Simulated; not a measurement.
Reactions of GeH14Si5, SMILES `[SiH3][SiH2][SiH2][SiH2][GeH2][SiH3]`.

Calculated with an electronic-structure code (gas phase, PBE0-D4/def2-TZVP geometries, no zero-point term in ΔE). CCSD(T)/CBS is the MP2 limit (def2-TZVPP, def2-QZVPP) plus CCSD(T) − MP2 in def2-TZVPP, frozen cores. This one scheme is used for every species, atoms too. Functionals use def2-TZVPP. No spin–orbit coupling; open shells (•) take unrestricted orbitals. Spin–orbit coupling would lower the free atoms: a little for Si; clearly for Ge. def2 core potentials past Kr. For Ge, Te outer-core shells are correlated without core-valence functions, so the limit isn't a true one: a few kJ/mol of doubt a bond, and 10 to 20 or more in all where bonds break to atoms. Scalar relativity is left out up to krypton. One conformer a species, not always the lowest.

```
                                                                                                                     reaction  CCSD(T)/CBS(def2) (kcal/mol)
                                                                 `[SiH3][SiH2][SiH2][SiH2][GeH2][SiH3]` → Ge• + 14 H• + 5 Si•                        1370.6
              `[SiH3][SiH2][SiH2][SiH2][GeH2][SiH3]` + `C[Te][GeH3]` → `C[Te][SiH2][SiH3]` + `[SiH3][GeH2][SiH2][SiH2][GeH3]`                             ?
`[SiH3][SiH2][SiH2][SiH2][GeH2][SiH3]` + `[GeH3][SiH2][GeH3]` → `[SiH3][GeH2][SiH3]` + `[SiH3][SiH2][SiH2][GeH2][SiH2][GeH3]`                          -3.6
             `[SiH3][SiH2][SiH2][SiH2][GeH2][SiH3]` + `C[NH][GeH3]` → `C[N]([SiH3])[GeH3]` + `[SiH3][SiH2][SiH2][SiH2][GeH3]`                          -7.1
                  `[SiH3][SiH2][SiH2][SiH2][GeH2][SiH3]` + disilane → `[SiH3][SiH2][SiH2][SiH2][SiH2][SiH3]` + `[SiH3][GeH3]`                             ?
                                    `[SiH3][SiH2][SiH2][SiH2][GeH2][SiH3]` + H₂ → `[SiH3][SiH2][SiH2][SiH3]` + `[SiH3][GeH3]`                           3.9
                                  `[SiH3][SiH2][SiH2][SiH2][GeH2][SiH3]` + GeH₄ → `[SiH3][GeH2][SiH2][SiH2][GeH3]` + disilane                             ?
                           `[SiH3][SiH2][SiH2][SiH2][GeH2][SiH3]` + CH₃OH → `O[CH2][GeH2][SiH3]` + `[SiH3][SiH2][SiH2][SiH3]`                          15.0
                              `[SiH3][SiH2][SiH2][SiH2][GeH2][SiH3]` + BH₃ → `[SiH3][SiH2][SiH2][SiH3]` + `[BH2][GeH2][SiH3]`                           7.9
                        `[SiH3][SiH2][SiH2][SiH2][GeH2][SiH3]` + `NC(N)O` → `[SiH3][SiH2][SiH2][SiH2][GeH3]` + `NC(O)N[SiH3]`                          -4.7
```

Question: Fill in the missing values. (An estimate is asked.)

Answer: The calculation gave: `[SiH3][SiH2][SiH2][SiH2][GeH2][SiH3]` + `C[Te][GeH3]` → `C[Te][SiH2][SiH3]` + `[SiH3][GeH2][SiH2][SiH2][GeH3]`: -2.2 kcal/mol; `[SiH3][SiH2][SiH2][SiH2][GeH2][SiH3]` + disilane → `[SiH3][SiH2][SiH2][SiH2][SiH2][SiH3]` + `[SiH3][GeH3]`: +4.0 kcal/mol; `[SiH3][SiH2][SiH2][SiH2][GeH2][SiH3]` + GeH₄ → `[SiH3][GeH2][SiH2][SiH2][GeH3]` + disilane: -1.8 kcal/mol.

Largest T1 diagnostic: 0.014, for `[SiH3][SiH2][SiH2][SiH2][SiH2][SiH3]`.

Wall-clock times of runs on species here (2 to 20 atoms): PBE0-D4/def2-TZVPP single point (22 runs), 0.05 to 20 s each on 2 to 6 threads, plus one NVIDIA H100 GPU for 5 of the runs; CCSD(T)/def2-QZVPP single point (4 runs), 0.15 to 87 s each on 2 threads; PBE0-D4/def2-TZVP relaxation (22 runs), 0.15 s to 3 min each on 2 to 6 threads, plus one NVIDIA H100 GPU for 5 of the runs; MP2/def2-QZVPP single point (18 runs), 5.5 to 84 s each on 2 to 6 threads, plus one NVIDIA H100 GPU for 5 of the runs; CCSD(T)/def2-TZVPP single point (22 runs), 0.1 s to 10 min each on 2 to 6 threads, plus one NVIDIA H100 GPU for 5 of the runs; PBE0-D4/def2-TZVP vibrational analysis (15 runs), 0.15 s to 9.5 min each on 2 to 4 threads. They ran on various AMD EPYC, Arm Neoverse and Intel Xeon processors (where recorded). Some hosts and some GPUs were shared, so the times are rough. The program was a development build.
